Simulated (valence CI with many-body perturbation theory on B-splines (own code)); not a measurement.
# Basis-set convergence for Sg83+

Calculated by configuration interaction combined with many-body perturbation theory (CI+MBPT): five valence electrons over a frozen Dirac-Fock core [Ar], radial functions for each j: 7 s, 7 p, 8 d, 6 f, 4 g, 1 h, with the one-electron correlation potential Σ1 (screened to all orders), the two-electron term Σ2, the three-electron term Σ3, Breit, model QED; selected single and double excitations, second order for the rest (own B-spline code, finite nucleus).

No measured spectrum was set against this ion. As an estimate, large intervals hold to a few tenths of a per cent, small ones and those within an open d or f shell to about a per cent. The list stops below the first excitations out of the core. Only levels of the ground parity were solved; by the run's estimate the other parity begins above the list, which can be wrong where configurations are misplaced.

The reference run has the lowest level (3d3/2^4 3d5/2) J=5/2 and an ionisation energy of 11709.3 eV. Its largest variational space holds 19998 state functions.

Levels are named by their leading jj configuration (3d3/2^4 stands for four electrons in 3d with j = 3/2), which in mixed levels can hold well under half, so a name can repeat and another be missing. Letters in brackets count levels of one name in rising energy.

Changed runs:
A. basis 6 s, 6 p, 5 d, 5 f, 1 g
B. basis 5 s, 5 p, 4 d, 4 f

Excitation energies of the reference run in cm⁻¹, and shifts in cm⁻¹:

```json
{"Level": "(3d3/2^3 3d5/2^2) J=5/2 [a]", "Reference": "2951420", "A": "-128", "B": "-484"}
{"Level": "(3d3/2^3 3d5/2^2) J=11/2", "Reference": "3065340", "A": "+94", "B": "+235"}
{"Level": "(3d3/2^3 3d5/2^2) J=7/2 [a]", "Reference": "3075270", "A": "-61", "B": "+133"}
{"Level": "(3d3/2^3 3d5/2^2) J=3/2", "Reference": "3119230", "A": "-36", "B": "+126"}
{"Level": "(3d3/2^3 3d5/2^2) J=9/2", "Reference": "3160810", "A": "+168", "B": "+781"}
{"Level": "(3d3/2^3 3d5/2^2) J=5/2 [b]", "Reference": "3226750", "A": "+182", "B": "+1121"}
{"Level": "(3d3/2^3 3d5/2^2) J=7/2 [b]", "Reference": "3275220", "A": "+24", "B": "+958"}
{"Level": "Ionisation energy (eV)", "Reference": "11709.3", "A": "-0.066", "B": "-0.18"}
```

Run times: 3 timed runs behind this took 24 to 50 s of wall time each, on one thread of Arm Neoverse N1. The hosts were shared with other jobs.
